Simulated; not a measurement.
Coulomb parameter of the 5f shell of neutral protactinium in the model configuration [Rn] 5f1 6d1 7s2 7p1, as a second difference U = [E(n + 0.25) + E(n - 0.25) - 2 E(n)] / (0.25)^2 with all orbitals relaxed. "Bare": the charge of the atom changes with n. "Screened": the 7p shell takes up the change at fixed total charge, which measures U(5f,5f) + U(7p,7p) - 2 U(5f,7p). All-electron calculation, scalar-relativistic Kohn-Sham, BLYP, spin-unpolarised, spherical densities, point nucleus. Program: a radial shooting solver on a logarithmic mesh with Libxc functionals.

| case | configuration | E - E(n) (eV) |
|---|---|---|
| start | [Rn] 5f1 6d1 7s2 7p1 | 0.000 |
| bare +0.25 | [Rn] 5f1.25 6d1 7s2 7p1 | -1.554 |
| bare -0.25 | [Rn] 5f0.75 6d1 7s2 7p1 | 2.181 |
| screened +0.25 | [Rn] 5f1.25 6d1 7s2 7p0.75 | -1.241 |
| screened -0.25 | [Rn] 5f0.75 6d1 7s2 7p1.25 | 1.546 |

U(bare) = 10.029 eV, U(screened by 7p) = 4.873 eV, against the Slater integral F0(5f,5f) = 17.016 eV with frozen orbitals. The step up makes a negative ion, whose loosely bound charge lowers the bare value.

Run times: 5 timed runs behind this needed 0.15 to 0.16 s of wall time each (median 0.15 s), on one thread (processor not recorded).
